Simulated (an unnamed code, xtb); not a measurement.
## Two structures of C2HLiO

Structure X: `[Li][C]#CO`, a singlet. Structure Y: a singlet given by its coordinates. Both are isolated molecules in the gas phase, relaxed with B3LYP/6-31G*.

X (Å):

```xyz
5

C    -0.1300   -0.4842    0.8975
C     0.0335   -0.5903   -0.3210
Li    0.2075   -0.7603   -2.1802
O    -0.3644   -0.3773    2.2008
H     0.4799   -0.2370    2.6622
```

Y (Å):

```xyz
5

C     0.0000    0.0000   -0.1366
C     0.0000    0.0000   -1.3528
Li    0.0000    0.0000    2.7682
O     0.0000    0.0000    1.1361
H     0.0000    0.0000   -2.4149
```

Close contacts (Å): C1–C2 1.22, C1–O4 1.27, Li3–O4 1.63, C2–H5 1.06.

Runs give these differences E(Y) − E(X): GFN2-xTB −37.8 kcal/mol; HF/STO-3G −34.8 kcal/mol (at GFN2-xTB geometries); r2SCAN-D4/def2-SVP −36.4 kcal/mol (at GFN2-xTB geometries).

Task: Estimate E(Y) − E(X) at the level CCSD(T)/def2-TZVPP.

Result: Calculated at CCSD(T)/def2-TZVPP: E(Y) − E(X) = −30.9 kcal/mol, so structure Y lies lower.

Level by level:

```
             level      geometry  E(Y) − E(X) (kcal/mol)  departure from the last row (kcal/mol)  job, with rough time for the two
          GFN2-xTB      GFN2-xTB                     −37.8                                    −6.9                      optimisation
         HF/STO-3G      GFN2-xTB                     −34.8                                    −3.9               single point, 1.3 s
r2SCAN-D4/def2-SVP      GFN2-xTB                     −36.4                                    −5.6               single point, 5.8 s
      B3LYP/6-31G*  B3LYP/6-31G*                     −36.8                                    −5.9                optimisation, 39 s
     HF/def2-TZVPP  B3LYP/6-31G*                     −32.7                                    −1.8           part of the CCSD(T) run
    MP2/def2-TZVPP  B3LYP/6-31G*                     −32.5                                    −1.6           part of the CCSD(T) run
CCSD(T)/def2-TZVPP  B3LYP/6-31G*                     −30.9                                                        single point, 55 s
```

None of the levels shown reverses the order. The largest departure from CCSD(T)/def2-TZVPP is that of GFN2-xTB, 6.9 kcal/mol.

With harmonic frequencies from B3LYP/6-31G* (ideal gas, rigid rotor, one conformer each, 200 K, 1 atm): the zero-point term adds +0.1 kcal/mol; ΔH is −30.9 and ΔG −30.2 kcal/mol.

The correlated steps freeze 3 core orbitals; the last core shell of Li is correlated, in a basis made for valence electrons. Mirror images aren't counted in ΔG. Codes used: unnamed code, xtb 6.7.1; the last row on 1 thread of AMD EPYC (Zen 3) on a shared host.

Wall time of the runs with 5 atoms in the input: unnamed code (10 runs), 0.44 s to 1.8 min each. They ran on one thread of AMD EPYC (Zen 3). Each time covers all that its run computed. The machines were shared, so the times are rough. The unnamed code was a development build.
